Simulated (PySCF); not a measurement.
Species: C₆H₆NSi (charge -1).
Geometry (GFN2-xTB, Å), atoms numbered from 1 in this order:
```xyz
14
C6H6NSi angstrom
Si     3.446    0.330   -0.013
C      1.658    0.164    0.182
C      0.444    0.066    0.305
C     -0.923   -0.047    0.459
C     -1.851   -0.707   -0.392
C     -3.079   -0.530    0.197
N     -3.001    0.188    1.348
C     -1.712    0.476    1.503
H      3.864    1.612   -0.632
H      4.168    0.257    1.279
H      4.011   -0.737   -0.872
H     -1.621   -1.234   -1.306
H     -4.038   -0.889   -0.152
H     -1.365    1.049    2.351
```

NICS is the negative of the GIAO shielding at a point without a nucleus: at the ring centre (0) and 1 Å above and below it (1); zz is the component along the ring normal. Level: GIAO PBE0/pcSseg-1 (PySCF, non-relativistic, gas phase) on the GFN2-xTB geometry, one conformer.

Ring bond lengths (Å), with Mayer bond orders in brackets: C4–C5 1.422 (1.29), C5–C6 1.373 (1.49), C6–N7 1.359 (1.37), N7–C8 1.330 (1.56), C8–C4 1.409 (1.36).

**Question.** Give the NICS values of each ring in ppm.

**Answer.** 
| ring | type | NICS(0) | NICS(1), two faces | NICS(1)zz, two faces | rms pucker (Å) | centre to ring atoms, mean (Å) |
| --- | --- | --- | --- | --- | --- | --- |
| C4–C5–C6–N7–C8 | 5-membered ring with N; formal bonds all aromatic | -12.5 | -11.5 / -11.5 | -29.2 / -29.2 | 0.00 | 1.17 |

**Question.** What do they say, and how far can they be read as aromaticity?

**Answer.** 
- C4–C5–C6–N7–C8: mean NICS(1)zz -29.2 ppm, shielded. The ring is flat and has no four-coordinate atom; by the NICS criterion it is aromatic.

**Question.** What does the geometric index give? HOMA takes Krygowski's 1993 parameters.

**Answer.** 
- C4–C5–C6–N7–C8: HOMA 0.90; the largest term is that of C4–C5, α(R − Ropt)² = 0.29. The geometric and the magnetic index point the same way.

**Question.** Give the inner angles of the rings and the Hirshfeld charges of the ring atoms.

**Answer.** 
- C4–C5–C6–N7–C8: C4 104.5° (-0.095 e), C5 105.5° (-0.145 e), C6 112.3° (-0.100 e), N7 105.6° (-0.277 e), C8 112.1° (-0.076 e); sum 540.0° against 540° for a flat convex ring.

**Question.** How shielded are the nuclei of the rings and their hydrogens (means over atoms taken as equivalent)?

**Answer.** 
```tsv
atoms	environment	σ isotropic (ppm)	principal values of the symmetric part, first atom (ppm)
C4	substituted aromatic carbon	90.1	44.1, 74.0, 152.2
C5	aromatic CH carbon	73.5	-9.3, 80.8, 149.1
C6	aromatic CH next to a ring nitrogen	56.2	-16.0, 63.9, 120.8
N7	two-coordinate ring nitrogen	-47.6	-286.6, -95.4, 239.3
C8	aromatic CH next to a ring nitrogen	42.8	-41.8, 52.8, 117.5
H12	aromatic hydrogen	25.53	24.1, 25.2, 27.2
H13	aromatic hydrogen	25.18	22.5, 25.2, 27.8
H14	aromatic hydrogen	24.39	22.1, 23.7, 27.4
```

Time and hardware: the PBE0/pcSseg-1 NMR shielding run behind this (14 atoms in its input) took 23 s on one thread of Arm Neoverse V1, with a peak memory of 0.77 GiB. The host was shared with other jobs, which can slow a run.
